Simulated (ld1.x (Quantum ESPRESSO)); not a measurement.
**Configuration tests for caesium (Cs) (PAW)**

| Item | Value |
| --- | --- |
| Element | Cs |
| Generator | ld1.x (Quantum ESPRESSO) 7.5 |
| Type | PAW |
| Functional | PBE |
| Relativity | scalar-relativistic |
| Frozen core | [Kr] 4d10 |
| Valence charge | 9 |
| Reference configuration | 5s2 5p6 5d0 6s1 6p0 |
| Partial waves | 5s (bound): rcut 2.60, rcutus 3.45 bohr; 6s (bound): rcut 2.60, rcutus 3.45 bohr; 5p (bound): rcut 3.35, rcutus 3.65 bohr; 6p (bound, empty): rcut 3.35, rcutus 3.65 bohr; 5d (bound, empty): rcut 4.00, rcutus 4.55 bohr; 5d channel at 2.15 Ry: rcut 4.00, rcutus 4.55 bohr |
| Local potential | all-electron potential smoothed inside 2.75 bohr (lloc = -1) |
| Core correction | Bessel-smoothed model core inside 2.55 bohr |
| Augmentation charge | BESSEL, radius 2.30 bohr |

Energies are relative to the spin-unpolarised reference configuration 5s2 5p6 5d0 6s1 6p0; without spin polarisation the order of configurations can differ from experiment. Not all tests gave a result: test run stopped at test 4 of 7 (negative rho).

Its overlap operator is not positive definite in a basis up to 400 Ry (lowest eigenvalue p -0.46), so the file is unfit for use: the generalised eigenproblem breaks down once the basis is large enough, and its test numbers describe a broken file.

```csv
valence configuration,charge,ΔE all-electron (eV),error AE − PS (meV)
5s2 5p6 5d0 6s0 6p0,+1,3.864,-0.1
5s2 5p6 5d0 6s0.5 6p0,+0.5,1.471,-0.1
5s2 5p6 5d0 6s0 6p1,0,1.371,+1.3
```

The ghost test of this file was not conclusive.

Time and hardware: the run behind this took 1.4 s on one thread (processor not recorded).
